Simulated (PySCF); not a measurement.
# What settings do to a single point of Hg(CN)2

The sound run of Hg(CN)2 (singlet) uses PySCF 2.14.0, RKS B3LYP, Hg def2-SVP with ECP60, C def2-SVP, N def2-SVP; non-relativistic Hamiltonian with scalar-relativistic core potentials where named; density fitting; no spin-orbit coupling, grid (50, 194), threshold 1e-8 Eh and 55 cycles, at the relaxed geometry:

```xyz
5

Hg    0.0000    0.0000    0.0000
C     0.0000    0.0000    2.0310
N     0.0000    0.0000    3.1925
C     0.0000    0.0000   -2.0310
N     0.0000    0.0000   -3.1925
```

There Hg1 has a Mulliken charge of 0.65 e and the dipole about the centre of mass is 0.00 D. Each run below changes one thing and starts from free metal ions and neutral atoms unless it says otherwise; with 55 cycles, smearing, a level shift and second-order steps follow where DIIS fails, and their cycles count. Energy shifts count from the sound run.

```csv
change,outcome,cycles,energy shift (eV),largest force component (eV/Å),charge on Hg1 (e),dipole about the centre of mass (D)
"grid (15, 26)",converged,10,0.85,2.34,0.64,0.00
```

Problem. One further run converged with energy shift (eV) 0.52, largest force component (eV/Å) 5.88, charge on Hg1 (e) 0.67, dipole about the centre of mass (D) 0.00. Which change was it?
A. threshold 0.001
B. cycle limit 5
C. all coordinates × 1.05

Solution. C.

Problem. And the other changes listed?

Solution. 
```
         change        outcome  cycles  energy shift (eV)  largest force component (eV/Å)  charge on Hg1 (e)  dipole about the centre of mass (D)
threshold 0.001      converged       8             0.0000                            0.00               0.65                                 0.00
  cycle limit 5  not converged       5                  –                               –                  –                                    –
```

Unsound on purpose, so not properties of the compound: grid (15, 26).

Forces carry noise of the integration grid, about 0.01 to 0.03 eV/Å.

Run times: 6 timed runs behind this (inputs of 5 atoms; 1 unconverged or failed) lasted 0.6 to 8.6 s of wall time each (median 1.9 s), on 2 threads of Arm Neoverse V1. The hosts were shared with other jobs, which can slow a run.
